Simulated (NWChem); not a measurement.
```
               SMILES         formula       geometry optimised at
-  ------------------  --------------  --------------------------
A  [OH][Ga]([OH])[SH]         GaH3SO2               PBE0/def2-SVP
B        Cl[C@H](C)Br        C2H4BrCl               PBE0/def2-SVP
C       C=C(F)[SiH2]O        C2H5FOSi  B3LYP/6-31G* (spherical d)
D       [Pb]([I])[Br]  PbIBr, singlet         PBE-D3(BJ)/def2-SVP
```

Problem. Rank by dipole moment, lowest first, as NWChem gives it at PBE/def2-SVP; def2 core potentials past Kr. Flexible species stand in one conformer each, which need not be the lowest.

Solution. C (0.22 D), B (1.84 D), A (2.63 D), D (3.76 D)
